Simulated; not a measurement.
Reactions of `[CH3][AlH][SnH3]`.

Computed with an electronic-structure code on PBE0-D4/def2-TZVP structures; ΔE is electronic, products minus reactants. CCSD(T)/CBS adds triple-zeta CCSD(T) − MP2 to the extrapolated MP2 energy (def2 sets, frozen cores). This one scheme is used for every species. DFT in def2-TZVPP. Elements past krypton have def2 core potentials. For Ga, Sn outer-core shells are correlated without core-valence functions, which leaves a few kJ/mol of doubt a bond. Scalar relativity is left out up to krypton. Each species was taken in one conformer, which may not be the lowest.

```csv
reaction,B2PLYP (kJ/mol),CCSD(T)/CBS(def2) (kJ/mol)
`[CH3][AlH][SnH3]` + CH₃SH → `[CH3][AlH][S]C` + `[SnH4]`,-71,-68
`[CH3][AlH][SnH3]` + `[NH2][AlH2]` → `[CH3][AlH][NH][AlH2]` + `[SnH4]`,-58,-52
`[CH3][AlH][SnH3]` + `C=[CH][AlH2]` → `C=[C]([AlH2])[SnH3]` + `[CH3][AlH2]`,61,58
`[CH3][AlH][SnH3]` + `[GaH3]` → `[GaH2][SnH3]` + `[CH3][AlH2]`,-11,-10
`[CH3][AlH][SnH3]` + `C#CO` → `C#C[O][AlH][CH3]` + `[SnH4]`,-126,-115
`[CH3][AlH][SnH3]` + `OCF` → `FC[O][SnH3]` + `[CH3][AlH2]`,21,24
`[CH3][AlH][SnH3]` + silanol → `[SiH3][O][SnH3]` + `[CH3][AlH2]`,10,12
`[CH3][AlH][SnH3]` + `OBO` → `OB[O][SnH3]` + `[CH3][AlH2]`,16,17
```

Largest T1 diagnostic: 0.014, for `OB[O][SnH3]`.

Wall times of runs on species here (4 to 11 atoms): PBE0-D4/def2-TZVPP single point (19 runs), 0.35 to 4.9 s each; PBE0-D4/def2-TZVP vibrational analysis (16 runs), 7.5 s to 4.1 min each. They ran on 2 to 4 threads of various AMD EPYC, Arm Neoverse and Intel Xeon processors (where recorded). Some hosts were shared, and the program was a development build.
